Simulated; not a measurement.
H5GeSi, charge +1, singlet, geometry from GFN2-xTB (a state made from the parent by changing its charge); HF/6-311G** run with an electronic-structure code.

Input for the program:
Input:
```yaml
crystal:
  periodic: [false, false, false]
  atoms:
    - {symbol: Si, position_ang: [1.62063548, -0.15901810, 0.00427908]}
    - {symbol: Ge, position_ang: [-0.75107188, 0.07330748, -0.00228940]}
    - {symbol: H, position_ang: [2.58556864, 0.94487267, -0.03013895]}
    - {symbol: H, position_ang: [2.36787530, -1.42079745, 0.05008119]}
    - {symbol: H, position_ang: [-1.25551104, -0.39040573, 1.32359348]}
    - {symbol: H, position_ang: [-1.06069868, 1.51834497, -0.22252707]}
    - {symbol: H, position_ang: [-1.29183100, -0.77160039, -1.10765491]}
basis:
  gaussian:
    orbitals: 6-311G__.json
hamiltonian:
  xc: hf
total_charge: 1
```
The basis file holds 6-311G** in the JSON format of the Basis Set Exchange.

Task: Predict the main parts of the log of this run.

Result: 
```
Functional definition: HF
1024 factors; their error is unknown
mean field evaluation 1: about -64403.9021 eV, gradient 1.3e1 eV
mean field evaluation 2: about -64404.8077 eV, gradient 4.6e0 eV
mean field evaluation 4: about -64404.8995 eV, gradient 4.3e-1 eV
mean field evaluation 8: about -64405.6100 eV, gradient 6.8e-1 eV
mean field -64405.61013586 eV, -2366.8625168023 hartree, gradient 2.6e-5 eV, S^2 0.000000; 0 other end points of the search recorded, 0 dependent functions left out
reference -64405.61013586 eV, -2366.8625168023 hartree; 25, 25 occupied and 76, 76 virtual orbitals, 1024 factors
Total energy: -64405.61013586 eV, -2366.8625168023 hartree
```
